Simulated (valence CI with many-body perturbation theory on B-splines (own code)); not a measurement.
Values are calculated unless marked as measured or tabulated.
# Md30+: magnetic and hyperfine properties of the levels

Method: configuration interaction combined with many-body perturbation theory (CI+MBPT): three valence electrons over a frozen Dirac-Fock core [Xe] 4f14, radial functions for each j: 7 s, 7 p, 8 d, 6 f, 4 g, 1 h, with the one-electron correlation potential Σ1 (screened to all orders), the two-electron term Σ2, the three-electron term Σ3, Breit, model QED; selected single and double excitations, second order for the rest, scaled by the run's own slope (own B-spline code, finite nucleus).

The last digits are not significant, and no measured levels were compared; by estimate large intervals hold to a few tenths of a per cent, small ones and those within an open d or f shell to about a per cent. The list stops below the first excitations out of the core.

A/g_I is the dipole constant over the nuclear g factor μ/I (μ in nuclear magnetons, uniformly magnetised nucleus), B/Q the quadrupole constant per barn. Both hold the static response of the core; the bare values leave it out. Large factors of s and p1/2 electrons are usually good to 5 to 10 %; those of open d and f shells near neutrality can be off by tens of per cent, and small factors of p3/2, d and f electrons come from cancelling terms and can be off by a factor of two or in sign, in half-filled shells by more. B is blank for J = 1/2, where it vanishes, and for nearly pure S terms. Energies count from the lowest level.

Levels are named by their leading jj configuration (3d3/2^4 stands for four electrons in 3d with j = 3/2), which in mixed levels can hold well under half, so a name can repeat and another be missing. Letters in brackets count levels of one name in rising energy.

| Level | E (eV) | g | A/g_I (MHz) | A/g_I bare | B/Q (MHz/b) | B/Q bare |
| --- | --- | --- | --- | --- | --- | --- |
| (5d3/2^3) J=3/2 | 0.000 | 0.732 | 23200 | 21900 | -17100 | -15800 |
| (5d3/2^2 5d5/2) J=5/2 [a] | 18.327 | 1.060 | 11500 | 12200 | -9340 | -8750 |
| (5d3/2^2 5d5/2) J=3/2 | 19.792 | 1.177 | 8070 | 9670 | -2600 | -2360 |
| (5d3/2^2 5d5/2) J=7/2 | 21.162 | 1.043 | 12700 | 13500 | 6490 | 5700 |
| (5d3/2^2 5d5/2) J=9/2 | 21.231 | 1.038 | 13200 | 13900 | 17400 | 15500 |
| (5d3/2^2 5d5/2) J=1/2 | 21.240 | 1.816 | -16000 | -10800 |  |  |
| (5d3/2^2 5d5/2) J=5/2 [b] | 27.268 | 1.238 | 6010 | 8000 | 27600 | 25000 |
| (5d3/2 5d5/2^2) J=7/2 [a] | 39.089 | 1.130 | 8500 | 9560 | -3000 | -2830 |
| (5d3/2 5d5/2^2) J=9/2 | 40.465 | 1.138 | 9010 | 10300 | 3670 | 3010 |
| (5d3/2 5d5/2^2) J=3/2 [a] | 41.503 | 1.116 | 10400 | 11700 | -15800 | -14300 |
| (5d3/2 5d5/2^2) J=1/2 | 42.275 | 1.515 | -8170 | -5290 |  |  |
| (5d3/2 5d5/2^2) J=5/2 [a] | 42.509 | 1.312 | 738 | 2680 | 18800 | 17100 |
| (5d3/2 5d5/2^2) J=11/2 | 43.025 | 1.088 | 10800 | 11700 | 33600 | 30600 |
| (5d3/2 5d5/2^2) J=5/2 [b] | 44.979 | 1.090 | 11600 | 12700 | -6890 | -6280 |
| (5d3/2 5d5/2^2) J=7/2 [b] | 45.129 | 1.089 | 11200 | 12200 | 7250 | 6810 |
| (5d3/2 5d5/2^2) J=3/2 [b] | 50.280 | 0.877 | 20000 | 20000 | 22100 | 20200 |
| (5d5/2^3) J=9/2 | 61.164 | 1.170 | 6880 | 8150 | 1950 | 1820 |
| (5d5/2^3) J=3/2 | 64.463 | 1.151 | 7350 | 8460 | 1060 | 982 |
| (5d5/2^3) J=5/2 | 67.225 | 1.174 | 6860 | 8180 | 1770 | 1660 |

Time and hardware: the run behind this needed 62 s (wall time) on one thread of Intel Xeon at 2.3 GHz. The host was shared, so the time is rough.
